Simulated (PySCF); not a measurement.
Level of theory: PBE-D3(BJ)/def2-TZVPD // PBE0-D3(BJ)/def2-TZVPD (PySCF). All species are isolated molecules in the gas phase. 

Reference species (SMILES): `[BH-]B` (excited triplet) (charge -1, multiplicity 3).

```yaml
highest_occupied_spin_orbital: 1.88 eV
```

Changed species: `[BH-]S` (excited triplet) (X = mercapto, multiplicity 3; the reference has X = boryl, multiplicity 3).

**Question.** Predict the effect on the highest occupied spin orbital.

**Answer.** the highest occupied spin orbital goes up by 0.11 eV, to 1.99 eV. In both anions this level lies above zero: at this level of theory the electron is unbound and is held only by the finite basis set. Both values, and the small shift between them, therefore depend on the basis and are not electron detachment energies.
